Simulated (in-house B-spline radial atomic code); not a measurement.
Inner levels of radium as electrons are removed. A shift is the extra binding of the orbital against the neutral atom ([Rn] 7s2). The density at the nucleus is averaged over the nuclear charge. Computed with an all-electron radial atomic-structure program (B-spline basis): Dirac-Hartree-Fock, jj configuration that fills j = l - 1/2 first, finite nuclei.

A number in brackets counts the electrons of a j subshell.

```
  ion                    configuration  shift of 4p1/2 (eV)  shift of 3d5/2 (eV)  shift of 2p1/2 (eV)  radius of 4p1/2 (bohr)  radius of 3d5/2 (bohr)  radius of 2p1/2 (bohr)  Σ<r²> (bohr²)  change of density at nucleus (bohr⁻³)
Ra36+               [Kr] 4d10 4f5/2(6)              1225.33              1317.84              1343.55                 0.32908                 0.14724                0.049275         3.8006                               -5486.76
Ra37+               [Kr] 4d10 4f5/2(5)              1289.92              1396.47               1421.3                 0.32761                 0.14715                0.049278         3.6274                               -5040.42
Ra38+               [Kr] 4d10 4f5/2(4)              1355.37              1476.51              1500.52                 0.32614                 0.14706                 0.04928         3.4605                               -4577.63
Ra39+               [Kr] 4d10 4f5/2(3)              1421.65              1557.95              1581.22                 0.32466                 0.14696                0.049282         3.2996                               -4098.14
Ra40+               [Kr] 4d10 4f5/2(2)              1488.78              1640.79              1663.39                 0.32318                 0.14685                0.049284         3.1445                               -3602.19
Ra41+               [Kr] 4d10 4f5/2(1)              1556.73                 1725              1747.02                  0.3217                 0.14673                0.049287         2.9947                               -3089.75
Ra42+                        [Kr] 4d10               1625.5              1810.59              1832.11                 0.32021                 0.14661                0.049289         2.8501                               -2560.81
Ra43+           [Kr] 4d3/2(4) 4d5/2(5)              1693.37              1891.61              1922.21                 0.31889                 0.14664                0.049285         2.6907                               -1873.87
Ra44+           [Kr] 4d3/2(4) 4d5/2(4)                    ?                    ?                    ?                       ?                       ?                       ?              ?                                      ?
Ra45+           [Kr] 4d3/2(4) 4d5/2(3)              1830.87              2056.34              2105.91                 0.31626                 0.14631                0.049276         2.3826                                -456.82
Ra46+           [Kr] 4d3/2(4) 4d5/2(2)               1900.5              2140.05              2199.51                 0.31496                 0.14613                0.049271         2.2338                                  273.3
Ra47+           [Kr] 4d3/2(4) 4d5/2(1)              1970.72              2224.64              2294.27                 0.31365                 0.14596                0.049266         2.0883                                1017.91
Ra48+                    [Kr] 4d3/2(4)              2041.53              2310.11              2390.19                 0.31236                 0.14577                0.049261          1.946                                1776.79
Ra49+                    [Kr] 4d3/2(3)              2107.68              2399.42              2487.89                 0.31108                 0.14556                0.049251         1.8115                                2603.23
Ra50+                    [Kr] 4d3/2(2)                    ?                    ?                    ?                       ?                       ?                       ?              ?                                      ?
Ra51+                    [Kr] 4d3/2(1)              2241.61              2580.81              2686.74                 0.30856                 0.14512                0.049231         1.5512                                4301.97
Ra52+                [Ar] 3d10 4s2 4p6                    ?                    ?                    ?                       ?                       ?                       ?              ?                                      ?
Ra53+  [Ar] 3d10 4s2 4p1/2(2) 4p3/2(3)              2380.64              2761.33              2888.59                 0.30607                  0.1447                0.049208         1.2938                                6150.74
```

(1) Fill in the row of Ra44+.

(2) Fill in the row of Ra50+.

(3) Fill in the row of Ra52+.

## Answers

(1) shift of 4p1/2 (eV): 1761.83; shift of 3d5/2 (eV): 1973.53; shift of 2p1/2 (eV): 2013.48; radius of 4p1/2 (bohr): 0.31757; radius of 3d5/2 (bohr): 0.14648; radius of 2p1/2 (bohr): 0.04928; Σ<r²> (bohr²): 2.5348; change of density at nucleus (bohr⁻³): -1172.5.

(2) shift of 4p1/2 (eV): 2174.38; shift of 3d5/2 (eV): 2489.65; shift of 2p1/2 (eV): 2586.74; radius of 4p1/2 (bohr): 0.30981; radius of 3d5/2 (bohr): 0.14534; radius of 2p1/2 (bohr): 0.049241; Σ<r²> (bohr²): 1.6799; change of density at nucleus (bohr⁻³): 3444.89.

(3) shift of 4p1/2 (eV): 2309.39; shift of 3d5/2 (eV): 2672.87; shift of 2p1/2 (eV): 2787.88; radius of 4p1/2 (bohr): 0.30731; radius of 3d5/2 (bohr): 0.14489; radius of 2p1/2 (bohr): 0.04922; Σ<r²> (bohr²): 1.4253; change of density at nucleus (bohr⁻³): 5174.54.

Timing: 19 timed runs behind this needed 0.32 to 3.2 s of wall time each (median 0.56 s), on one thread (processor not recorded).
